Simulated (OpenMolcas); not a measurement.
**Cm4+ in a ligand field**

Cm4+ with 8 ligands (chloride) in square antiprismatic coordination (D4d) at 2.71 Å, a polar angle of 54.4° against the regular 57.3°. A charge of +0.5 e stands 2.6 Å behind each ligand. Ligand basis ANO-RCC-VDZP.
```
Cm    0.0000    0.0000    0.0000
Cl    2.0367    0.8436    1.5762
Cl   -0.8436    2.0367    1.5762
Cl   -2.0367   -0.8436    1.5762
Cl    0.8436   -2.0367    1.5762
Cl    2.0367   -0.8436   -1.5762
Cl    0.8436    2.0367   -1.5762
Cl   -2.0367    0.8436   -1.5762
Cl   -0.8436   -2.0367   -1.5762
```

| Property | Result |
| --- | --- |
| Program | OpenMolcas |
| Method | CASSCF |
| Basis | ANO-RCC-VDZP [8s7p5d3f1g] |
| Scalar Hamiltonian | DKH2, point nucleus |
| Active space | 6 electrons in 7 orbitals (5f) |
| State averaging | 2S+1 = 7 even, 7 roots; 2S+1 = 5 even, 105 roots kept (CI in the orbitals of an earlier block, 89 in the spin-orbit step); 2S+1 = 3 even, 141 roots kept (CI in the orbitals of an earlier block, 73 in the spin-orbit step); 2S+1 = 1 even, 37 roots kept (CI in the orbitals of an earlier block, 0 in the spin-orbit step) |
| Spin-orbit coupling | RASSI with atomic mean-field integrals over the reference wave functions |

The lowest spin-free states, above the lowest:

```tsv
State	Degeneracy	E (cm-1)	Free-ion L (%)
2S+1 = 7	2	0.0	F (100)
2S+1 = 7	1	965.9	F (100)
2S+1 = 7	2	1007	F (100)
2S+1 = 7	2	1231	F (100)
2S+1 = 5	1	19907	D (99)
2S+1 = 5	2	20092	D (99)
2S+1 = 5	2	20241	D (96)
2S+1 = 5	1	21726	L (100)
2S+1 = 5	1	21727	L (100)
2S+1 = 5	1	21966	L (92)
2S+1 = 5	2	22044	L (90)
2S+1 = 5	2	22170	L (94)
2S+1 = 5	2	22393	L (98)
2S+1 = 5	1	22646	L (96)
2S+1 = 5	1	22672	L (96)
2S+1 = 5	2	22936	L (100)
2S+1 = 5	2	22999	L (100)
2S+1 = 5	2	23144	L (100)
2S+1 = 5	2	23395	G (98)
2S+1 = 5	2	23415	G (95)
```

The lowest levels with spin-orbit coupling:

```json
{"E (cm-1)": "0.0", "Degeneracy": "1", "2S+1": "7 (56 %)", "J": "0.09", "|mJ| (%)": "0 (100)", "g": ""}
{"E (cm-1)": "2488", "Degeneracy": "1", "2S+1": "7 (69 %)", "J": "1.02", "|mJ| (%)": "0 (100)", "g": ""}
{"E (cm-1)": "2737", "Degeneracy": "2", "2S+1": "7 (68 %)", "J": "1.03", "|mJ| (%)": "1 (100)", "g": "0.00 0.00 2.75"}
{"E (cm-1)": "5932", "Degeneracy": "2", "2S+1": "7 (83 %)", "J": "2.03", "|mJ| (%)": "1 (100)", "g": "0.00 0.00 3.29"}
{"E (cm-1)": "6121", "Degeneracy": "2", "2S+1": "7 (83 %)", "J": "2.03", "|mJ| (%)": "2 (100)", "g": "0.00 0.00 5.52"}
{"E (cm-1)": "6159", "Degeneracy": "1", "2S+1": "7 (82 %)", "J": "1.99", "|mJ| (%)": "0 (100)", "g": ""}
{"E (cm-1)": "8917", "Degeneracy": "2", "2S+1": "7 (89 %)", "J": "3.03", "|mJ| (%)": "1 (100)", "g": "0.00 0.00 3.79"}
{"E (cm-1)": "8931", "Degeneracy": "2", "2S+1": "7 (89 %)", "J": "3.01", "|mJ| (%)": "2 (100)", "g": "0.00 0.00 6.32"}
{"E (cm-1)": "8945", "Degeneracy": "2", "2S+1": "7 (90 %)", "J": "3.07", "|mJ| (%)": "3 (100)", "g": "0.00 0.00 8.25"}
{"E (cm-1)": "9189", "Degeneracy": "1", "2S+1": "7", "J": "3.02", "|mJ| (%)": "0 (100)", "g": ""}
{"E (cm-1)": "10975", "Degeneracy": "1", "2S+1": "7 (89 %)", "J": "4.00", "|mJ| (%)": "0 (100)", "g": ""}
{"E (cm-1)": "11026", "Degeneracy": "1", "2S+1": "7 (89 %)", "J": "4.05", "|mJ| (%)": "4 (100)", "g": ""}
{"E (cm-1)": "11050", "Degeneracy": "1", "2S+1": "7 (89 %)", "J": "4.05", "|mJ| (%)": "4 (100)", "g": ""}
{"E (cm-1)": "11339", "Degeneracy": "2", "2S+1": "7 (90 %)", "J": "4.00", "|mJ| (%)": "1 (100)", "g": "0.00 0.00 1.47"}
{"E (cm-1)": "11630", "Degeneracy": "2", "2S+1": "7", "J": "3.99", "|mJ| (%)": "3 (100)", "g": "0.00 0.00 9.74"}
{"E (cm-1)": "11790", "Degeneracy": "2", "2S+1": "7 (90 %)", "J": "4.01", "|mJ| (%)": "2 (100)", "g": "0.00 0.00 5.52"}
{"E (cm-1)": "13033", "Degeneracy": "2", "2S+1": "7 (85 %)", "J": "5.03", "|mJ| (%)": "5 (99)", "g": "0.00 0.00 14.84"}
{"E (cm-1)": "13346", "Degeneracy": "2", "2S+1": "7 (86 %)", "J": "5.00", "|mJ| (%)": "2 (100)", "g": "0.00 0.00 5.64"}
{"E (cm-1)": "13415", "Degeneracy": "2", "2S+1": "7 (85 %)", "J": "4.98", "|mJ| (%)": "1 (100)", "g": "0.00 0.00 3.09"}
{"E (cm-1)": "13434", "Degeneracy": "1", "2S+1": "7 (85 %)", "J": "4.97", "|mJ| (%)": "0 (100)", "g": ""}
```

Electric-dipole absorption from the lowest level at this geometry, strongest bands:

```
E (cm-1)  λ (nm)         f
   11630     860  1.28e-05
   13033     767  2.25e-06
   15020     666  3.49e-06
   15096     662  3.82e-06
   15132     661  5.72e-05
   28691     349  1.12e-05
   29033     344  3.52e-06
   29595     338  4.35e-05
```

Powder χT (cm3 K/mol): 0.00125 at 2 K, 0.00626 at 10 K, 0.0313 at 50 K, 0.0626 at 100 K, 0.125 at 200 K, 0.188 at 300 K. The effective moment at 300 K is 2.828 √(χT) = 1.23 μB.

Hund's rules give f6 a J = 0 ground level with no moment of its own; the computed χT of 0.188 cm3 K/mol at 300 K comes from higher levels.

Metal share of the active 5f orbitals (Löwdin): 97, 97, 99, 99, 99, 99, 99 %; Mulliken charge of the metal 2.06.

High states are left out of the spin-orbit mixing, so the order of close 5f levels may be wrong. Without dynamic correlation the ligand-field splitting of an f shell can come out too small, at times by half. The first state left out of the spin-orbit step lies near 39000 cm-1 above the lowest spin-free state of the reference (among the parities and spins computed), and the lists stop at four fifths of that energy or lower. No measured value stands beside these numbers; the geometry is a model, was not optimised and need not be the one that this ion takes.

With an even number of electrons the g values are those of a degenerate or nearly degenerate non-Kramers pair.

Cost: the OpenMolcas run behind this (9 atoms in its input) took 8.6 min of wall time on one thread of Arm Neoverse V1. Command: `OMP_NUM_THREADS=1 MOLCAS_MEM=2457 MOLCAS_PROJECT=a pymolcas a.inp > a.log`. The host was shared with other jobs, which can slow a run.
